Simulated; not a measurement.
`BCO[SiH2][AlH2]` → `CO[SiH2][BH][AlH2]`  (isomerisation)

Computed with an electronic-structure code on PBE0-D4/def2-TZVP structures; ΔE is electronic, products minus reactants. CCSD(T)/CBS adds triple-zeta CCSD(T) − MP2 to the extrapolated MP2 energy (def2 sets, frozen cores). DFT in def2-TZVPP. B3LYP here is the variant with VWN-RPA as its local correlation; programs differ in this. Each species was taken in one conformer, which may not be the lowest.

`BCO[SiH2][AlH2]`:

```xyz
13

B    -1.851    1.496   -0.104
C    -1.344    0.123    0.404
O    -0.801   -0.775   -0.545
Si    0.769   -0.653   -1.051
Al    2.400   -0.981    0.779
H    -2.341    2.238    0.697
H    -1.782    1.815   -1.254
H    -2.210   -0.371    0.877
H    -0.655    0.278    1.257
H     1.006    0.682   -1.693
H     0.917   -1.680   -2.119
H     1.955   -0.962    2.308
H     3.939   -1.209    0.444
```

`CO[SiH2][BH][AlH2]`:

Z-matrix (Å, degrees):
```
C
O 1 1.407
H 1 1.097 2 111.7
H 1 1.091 2 108.3 3 119.4
H 1 1.097 2 111.4 3 -121.4
Si 2 1.649 1 122.3 3 55.6
B 6 1.998 2 117.8 1 -57.0
H 6 1.487 2 104.7 1 177.3
H 6 1.503 2 110.3 1 61.2
Al 7 2.109 6 123.3 2 -166.9
H 7 1.203 6 118.4 2 16.0
H 10 1.592 7 121.3 6 -86.2
H 10 1.593 7 120.0 6 93.5
```

**Question.** Is it downhill or uphill in electronic energy at CCSD(T)/CBS, and by how much? (Estimate.)

**Answer.** Computed: Uphill: ΔE = +6.1 kcal/mol.

**Question.** What do these levels give: B3LYP-D4, B2PLYP, PBE, PBE0, B3LYP, MP2/def2-TZVPP? (Best estimate.)

**Answer.** The program gave: B3LYP-D4 6.8, B2PLYP 6.7, PBE 5.8, PBE0 6.1, B3LYP 6.4, MP2/def2-TZVPP 7.0 kcal/mol.

Largest T1 diagnostic among the species: 0.013.

Wall times of runs on species here (13 atoms): PBE0-D4/def2-TZVPP single point (2 runs), 3.7 to 4.1 s each; B3LYP-D4/def2-TZVPP single point (2 runs), 6 to 6.5 s each; PBE0-D4/def2-TZVP relaxation (2 runs), 41 to 68 s each; CCSD(T)/def2-TZVPP single point (2 runs), 3 to 3.8 min each. They ran on 4 threads of Arm Neoverse V1. The hosts were shared, so the times are rough. The program was a development build.
